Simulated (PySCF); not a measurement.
Isomers of C3H11FO2Si2, one GFN2-xTB conformer each. Single-point energies are computed at PBE0/pcSseg-1 (PySCF, gas phase, no added dispersion term), electronic only.

Question: Rank them by PBE0/pcSseg-1 energy, lowest first (kcal/mol).
A. `[CH3:1][O:2][SiH2:3][O:4][CH2:5][C@H:6]([F:7])[SiH3:8]` with C1–O2–Si3–O4 -179°, O2–Si3–O4–C5 -179°, Si3–O4–C5–C6 172°, O4–C5–C6–F7 148°
B. `[CH3:1][CH:2]([CH3:3])[O:4][SiH2:5][O:6][SiH2:7][F:8]` with C1–C2–O4–Si5 48°, C2–O4–Si5–O6 170°, O4–Si5–O6–Si7 117°, Si5–O6–Si7–F8 44°
C. `[CH3:1][O:2][Si@@H:3]([CH2:4][F:5])[O:6][SiH2:7][CH3:8]` with C1–O2–Si3–C4 -171°, O2–Si3–C4–F5 179°, O2–Si3–O6–Si7 -142°, Si3–O6–Si7–C8 35°
D. `[CH3:1][O:2][Si@H:3]([F:4])[O:5][CH2:6][CH2:7][SiH3:8]` with C1–O2–Si3–F4 -59°, O2–Si3–O5–C6 171°, Si3–O5–C6–C7 -169°, O5–C6–C7–Si8 179°

Answer: B (0.0), D (34.4), C (39.1), A (95.2).

As drawn, the lowest has an Si–F bond, which the highest lacks; the highest has an Si–C bond, which the lowest lacks. GFN2-xTB itself gives, in the same order: 0.0, 55.7, 65.6, 93.3. Both levels put the same isomer lowest; measured from each level's own lowest isomer, the values differ by up to 26.5 kcal/mol (CO[Si@@H](CF)O[SiH2]C: 65.6 against 39.1).

Which frontier levels, dipoles and rotational constants go with these structures?

| SMILES | HOMO (eV, PBE0/pcSseg-1) | LUMO (eV) | dipole (D) | A, B, C (MHz) |
| --- | --- | --- | --- | --- |
| CC(C)O[SiH2]O[SiH2]F | -8.15 | 0.77 | 2.68 | 3874, 528.6, 489.1 |
| CO[Si@H](F)OCC[SiH3] | -8.43 | 0.82 | 1.11 | 4269, 470.0, 441.8 |
| CO[Si@@H](CF)O[SiH2]C | -7.99 | 0.78 | 1.69 | 1598, 994.0, 675.8 |
| CO[SiH2]OC[C@H](F)[SiH3] | -8.13 | 0.35 | 3.36 | 2985, 631.4, 537.7 |

Cost: 4 timed runs behind this (PBE0/pcSseg-1 NMR shielding; inputs of 19 atoms) took 32 to 65 s of wall time each, on one thread of Arm Neoverse N1 or Arm Neoverse V1. The hosts were shared with other jobs, which can slow a run.
